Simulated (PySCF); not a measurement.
# TDDFT excited states: C5F3O5SiTc

Compound: Tc(SiF3)(CO)5, C5F3O5SiTc (singlet state).
Bonds: Tc1–Si2, Tc1–C6, Tc1–C8, Tc1–C10, Tc1–C12, Tc1–C14, Si2–F3, Si2–F4, Si2–F5, C6–O7, C8–O9, C10–O11, C12–O13, C14–O15.

Theory: PySCF, TDDFT B3LYP/def2-SVPD, vertical, gas phase, core orbitals frozen in the response, def2 core potentials past Kr. Geometry: PBE0-D3(BJ)/def2-SVP; no solvent, vibrations or thermal averaging. Spin–orbit coupling is left out.

```csv
state,E (eV),λ (nm),f,"main configurations (H = HOMO, L = LUMO)"
S1,4.69,264.5,0.0000,H-1/H→L/L+1 (≥80%)
S2,4.75,261.3,0.0000,H-1/H→L/L+1 (≥80%)
S3,4.83,256.5,0.0000,H-1/H→L/L+1 (≥80%)
S4,4.91,252.6,0.0098,H-1/H→L/L+1 (≥76%)
S5,4.98,248.7,0.0001,"H-2→L/L+1 (≥80%), H-3→L/L+1 (≥10%)"
S6,4.99,248.6,0.0001,"H-2→L/L+1 (≥68%), H-3→L/L+1 (≥15%), H-1/H→L+2 (≥8%)"
S7,5.01,247.5,0.0000,"H-3→L/L+1 (≥36%), H-1/H→L+2 (≥25%), H-2→L/L+1 (≥16%)"
S8,5.01,247.2,0.0000,"H-3→L/L+1 (≥30%), H-2→L/L+1 (≥28%), H-1/H→L+2 (≥23%)"
S9,5.21,238.0,0.0023,"H-1/H→L+3 (≥57%), H-1/H→L+2 (≥28%)"
S10,5.21,237.8,0.0023,"H-1/H→L+3 (≥58%), H-1/H→L+2 (≥28%)"
```

Triplets (Tamm–Dancoff): T1 4.57 eV, H-1/H→L/L+1 (≥80%); T2 4.59 eV, H-1/H→L/L+1 (≥78%); T3 4.69 eV, H-1/H→L/L+1 (≥61%).

The lowest singlet comes at 265 nm (452 kJ/mol) in the ultraviolet; it is dark (f under 0.0005); its leading configuration is HOMO-1/HOMO→LUMO/LUMO+1 (≥80%). The strongest level in the table is S4 at 4.91 eV (253 nm, f = 0.0098). S5/S6, S7/S8 and S9/S10 lie within about 0.01 eV of each other in each set. For S1 the Löwdin share of technetium is 61% in HOMO-1 and at most 14% in LUMO (metal-to-ligand charge transfer by this measure). Orbital energies (eV): HOMO-3 -8.74, HOMO-2 -8.53, HOMO-1 -8.48, HOMO -8.48, LUMO -2.52, LUMO+1 -2.51, LUMO+2 -2.24. The listed states span 0.53 eV, and the widest gap between neighbours is 0.19 eV (S8 to S9). Weighted by f, the mean energy of these states is 5.01 eV. No computed singlet lies in the visible range (380 to 750 nm); the lowest, at 265 nm, stands 1.42 eV above its violet end (3.26 eV). Orbitals of the list HOMO-3 to LUMO+2 that lie within 0.01 eV of each other are written together with a slash and their weights summed (≥ marks a lower bound); for degenerate orbitals outside that list single weights are arbitrary. Singlets were solved by full linear response, triplets in the Tamm–Dancoff approximation.

Cost: the TDDFT B3LYP/def2-SVPD run behind this (15 atoms in its input) needed 6.2 min (wall time) on 2 threads of Intel Xeon 6975P-C, with a peak memory of 2.8 GiB. The host was shared, so the time is rough.
